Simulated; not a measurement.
One composition, many first guesses: Hf(OH)4. Multiplicity 1 throughout.

Method: B3LYP (VWN5)/def2-TZVP with def2 ECPs, restricted.

```tsv
	start	first stationary point	final structure	point group	ΔE (kcal/mol)
A	square pyramidal with the centre at the apex	minimum	same bonds, tetrahedral	S4	0.0
B	tetrahedral	first-order saddle (Cs; tetrahedral; against the end: another conformation, H–O–Hf–O torsions 0/24/25/60/96° against 23/24/96°)	same bonds, tetrahedral	S4	0.0
C	trigonal monopyramidal	first-order saddle (Cs; tetrahedral; against the end: another conformation, H–O–Hf–O torsions 0/24/60/96° against 22/25/26/94/95°)	same bonds, tetrahedral; essentially the S4 structure, with the soft torsions stopped slightly off symmetry	C1 (near S4)	0.0
D	square planar	minimum	same bonds, tetrahedral	S4	0.0
E	seesaw	minimum	same bonds, tetrahedral	S4	0.0
```

A symmetric start tends to keep its symmetry and may stop on a saddle point; such points were followed down their imaginary modes. ΔE is the electronic energy of the final structure above the lowest one found. Bonds are judged by distance (1.2 times the sum of covalent radii, 1.32 for bridging hydrogen, 1.5 where pieces are held stiffly; atoms across a flat four-ring of two O, N, S or halogen bridges, and doubly bridged s-block atoms, are not joined). A few starts can't show that the lowest structure is among them.
Spin–orbit coupling is left out, which matters for heavy atoms.
